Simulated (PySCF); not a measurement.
NICS in isomers of C6H13N3Si.

NICS = −σ at a ghost point: NICS(0) at the centroid of the ring atoms, NICS(1) 1 Å to either side along the normal of their mean plane, zz for the tensor component along that normal. Level: GIAO PBE0/pcSseg-1 (PySCF, non-relativistic, gas phase) on the GFN2-xTB geometries, one conformer each. Atom numbers follow the mapped SMILES.

Question: Order these rings by mean NICS(1)zz, lowest (most negative) first (ppm).
A. ring C3–N4–C5–N6–N10 in `[CH3:1][CH2:2][c:3]1[n:4][cH:5][n:6]([SiH:7]([CH3:8])[CH3:9])[n:10]1`
B. ring C3–C4–N5–N6–N10 in `[CH3:1][CH2:2][c:3]1[cH:4][n:5][n:6]([SiH:7]([CH3:8])[CH3:9])[n:10]1`
C. ring C2–N3–N4–C5–N7 in `[CH3:1][c:2]1[n:3][n:4][c:5]([SiH3:6])[n:7]1[CH:8]([CH3:9])[CH3:10]`

Answer: B (-33.2), A (-30.5), C (-28.9).

```
               SMILES                                                 ring  NICS(0)  NICS(1)  NICS(1)zz  HOMA  rms pucker (Å)  ring atoms with four or more neighbours
 CCc1cnn([SiH](C)C)n1  5-membered ring with 3 N; formal bonds all aromatic    -12.6    -13.4      -33.2  0.96            0.00                                        0
 CCc1ncn([SiH](C)C)n1  5-membered ring with 3 N; formal bonds all aromatic    -11.9    -11.8      -30.5  0.91            0.00                                        0
Cc1nnc([SiH3])n1C(C)C  5-membered ring with 3 N; formal bonds all aromatic    -10.8    -11.3      -28.9  0.90            0.00                                        0
```

NICS(0) gives the same order. The isotropic NICS(1) gives the same order. HOMA uses Krygowski's 1993 parameters. NICS(1) and NICS(1)zz are means over the two faces.

Run times: 3 timed runs behind this (PBE0/pcSseg-1 NMR shielding; inputs of 23 atoms) needed 39 to 72 s of wall time each, on one thread of AMD EPYC 9R14 or Arm Neoverse V1. The machines were shared, so the times are rough.
